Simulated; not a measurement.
Fractional charge and spin in the 6s shell of americium: the spin-up occupation runs from 0 to 1 and the spin-down occupation from 0 to 1; the fullest corner is Am2+, [Xe] 4f14 5d10 5f(up 3.5, down 3.5) 6p6 6s(up 1, down 1). Calculated with a radial shooting solver on a logarithmic mesh with Libxc functionals: scalar-relativistic Kohn-Sham, SCAN, spin-polarised, spherical densities, finite nucleus; meta-GGA in the generalised Kohn-Sham scheme; Fermi nuclear charge, rms radius of each element as measured or else 0.836 A^(1/3) + 0.57 fm. Energy (eV) minus the two flat planes that join the four corners (they meet along the diagonal where the two added fractions sum to one electron); zero is where a piecewise linear energy would lie.

down \ up,0,0.5,1
0,0.000,-1.824,0.000
0.5,-1.824,-0.113,-1.723
1,0.000,-1.723,0.000

Corners above the fullest one (they belong to Am3+ and the next ion): (up 1, down 0) 71.247 eV, (up 0, down 1) 71.247 eV, (up 0, down 0) 156.26 eV. With half an added electron in each spin the energy lies -0.113 eV from the planes, and with half an added electron in spin up alone -1.824 eV. The planes are only a guide here: the flat-plane condition holds for ground states with one frontier orbital, while this shell lies below other occupied shells, so the corners above the fullest one are inner-hole states and not the ground states of those ions.

Cost: 6 timed runs behind this needed 0.36 to 0.41 s of wall time each (median 0.4 s), on one thread (processor not recorded).
